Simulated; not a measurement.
thulium atom (Tm), doublet (core potentials on Tm).

Input for the program:
Input:
```yaml
crystal:
  periodic: [false, false, false]
  atoms:
    - {symbol: Tm, position_ang: [0.00000000, 0.00000000, 0.00000000]}
basis:
  gaussian:
    orbitals: def2-SVP
hamiltonian:
  xc: b3lyp
magnetization: {spin_polarized: true, initial_magnetization: 1}
```

Task: Predict the number of basis functions from B3LYP/def2-SVP.

Result: 81

Task: Give the total energy at the level B3LYP/def2-SVP.

Result: -1085.6952 Eh

Task: Roughly what does it cost on one core?

Result: very roughly 50 core-seconds.
